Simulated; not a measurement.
Kinetic energies: the exact non-interacting value of the Kohn-Sham orbitals and orbital-free approximations, as 100 (|E| - |E exact|)/|E exact|, negative where the magnitude is too small. Species: Ra [Rn] 7s2; Re [Xe] 4f14 5d5 6s2; Am2+ [Rn] 5f7; Mg9+ [He] 2s1. Calculated with a radial shooting solver on a logarithmic mesh with Libxc functionals: non-relativistic Kohn-Sham, exchange-only LDA, spin-polarised, spherical densities, point nucleus. Every spin shell is full or empty, so the densities are truly spherical. Functionals are evaluated on that one density, not self-consistently.

[
 {"functional": "exact (hartree)", "Ra": "23079.5", "Re": "15772.7", "Am2+": "27679.4", "Mg9+": "148.990"},
 {"functional": "Thomas-Fermi", "Ra": "-4.46", "Re": "-4.75", "Am2+": "-4.35", "Mg9+": "-9.94"},
 {"functional": "TF + vW", "Ra": "+29.80", "Re": "+31.43", "Am2+": "+29.04", "Mg9+": "+83.29"},
 {"functional": "LC94", "Ra": "+0.04", "Re": "-0.02", "Am2+": "+0.04", "Mg9+": "+0.23"},
 {"functional": "APBEK", "Ra": "+0.06", "Re": "+0.01", "Am2+": "+0.06", "Mg9+": "+0.18"},
 {"functional": "revAPBEK", "Ra": "+0.19", "Re": "+0.15", "Am2+": "+0.18", "Mg9+": "+1.00"},
 {"functional": "Thakkar", "Ra": "-0.79", "Re": "-0.80", "Am2+": "-0.81", "Mg9+": "+0.42"},
 {"functional": "Pearson", "Ra": "-0.80", "Re": "-0.89", "Am2+": "-0.78", "Mg9+": "-4.03"},
 {"functional": "LKT", "Ra": "+15.35", "Re": "+16.27", "Am2+": "+14.92", "Mg9+": "+54.96"},
 {"functional": "PG1", "Ra": "+11.95", "Re": "+12.68", "Am2+": "+11.61", "Mg9+": "+47.74"},
 {"functional": "DePristo-Kress", "Ra": "-0.19", "Re": "-0.23", "Am2+": "-0.19", "Mg9+": "-0.13"},
 {"functional": "Ernzerhof", "Ra": "-0.46", "Re": "-0.51", "Am2+": "-0.45", "Mg9+": "+3.23"}
]

Timing: 4 timed runs behind this took 0.06 to 0.32 s of wall time each, on one thread (processor not recorded).
